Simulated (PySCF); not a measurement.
**Quadrupole couplings in `[TlH2-]([NH]C)[NH3+]`, CH₉N₂Tl**

Numbering as in the mapped SMILES `[CH3:1][NH:2][TlH2-:3][NH3+:4]`. Each H is labelled by its parent atom.

[PySCF integrals, density fitting: field gradients with picture change; PBE0/pcJ-1 (dyall-v2z on Tl), 2c X2C, spin–orbit coupling included (SNSO), gas phase, Gaussian nuclear model, PBE0-D3(BJ)/def2-SVP geometry]

Quadrupole moments (barn): 14N 0.02044.

Question: Give Vzz, the asymmetry η and eQq/h.

Answer: 
```tsv
nucleus	atoms	Vzz (au)	η	eQq/h (MHz)
14N	N2	-0.858	0.51	-4.12
14N	N4	-0.688	0.29	-3.30
```

Question: What do the heavy atoms' gradients become without picture change, and without relativity?

Answer: 
| atoms | with picture change | without | non-relativistic |
| --- | --- | --- | --- |
| Tl3 | 10.290 | 13.855 | 7.444 |

Vzz in au. Without picture change the untransformed operator acts on decoupled orbitals, whose amplitude near the nucleus is too large.

Time and hardware: of two timed runs behind this (PBE0/pcJ-1 Tl:dyall-v2z NMR shielding; inputs of 13 atoms), the shorter took 1.9 min of wall time and the longer 7.6 min, on one thread of Intel Xeon Platinum 8488C. The hosts were shared with other jobs, which can slow a run.
